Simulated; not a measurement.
Computed with an electronic-structure code on PBE0-D4/def2-TZVP structures; ΔE is electronic, products minus reactants. CCSD(T)/CBS is the MP2 limit (def2-TZVPP, def2-QZVPP) plus CCSD(T) − MP2 in def2-TZVPP, frozen cores. This one scheme is used for every species. Functionals use def2-TZVPP. B3LYP here is the variant with VWN-RPA as its local correlation; programs differ in this. Each species was taken in one conformer, which may not be the lowest.

Consider the formal exchange of groups at the Al–N bond: `C=[N][AlH][NH2]` + `[SiH2]1[SiH2]S1` → `[NH2][AlH][SiH]1[SiH2]S1` + `C=N`.

CCSD(T)/CBS gives +36.3 kJ/mol.

Another level gave +22.5 kJ/mol. Which?
A. PBE0/def2-TZVPP
B. B3LYP/def2-TZVPP
C. CCSD(T)/def2-TZVPP
D. PBE-D4/def2-TZVPP

D. PBE-D4 22.5, CCSD(T)/def2-TZVPP 35.0, B3LYP 49.1, PBE0 30.9 kJ/mol.

Largest T1 diagnostic among the species: 0.014.

From PBE to PBE0 (25 % exact exchange), in def2-TZVPP and without D4, ΔE moves by +4.2 kJ/mol. The D4 term adds −6.8 kJ/mol with B3LYP and −4.2 kJ/mol with PBE0; it sums over pairs of atoms, weighted by their polarisabilities, and B3LYP, whose exchange is more repulsive, gets the larger term. In def2-TZVPP, CCSD(T) changes the Hartree–Fock value by −25.9 kJ/mol (the triples alone add −4.7 kJ/mol) and MP2 changes it by −18.5 kJ/mol.

CCSD(T)/CBS has its own doubt, a few kJ/mol and more with outer-core shells, so smaller differences from it don't rank the levels.

Wall-clock times of runs on species here (5 to 11 atoms): PBE-D4/def2-TZVPP single point (4 runs), 1.2 to 3.6 s each; CCSD(T)/def2-TZVPP single point (4 runs), 2.5 s to 3.1 min each. They ran on 2 to 4 threads of Arm Neoverse V1 or Intel Xeon 6975P-C (where recorded). Some hosts were shared with other jobs. The program was a development build.
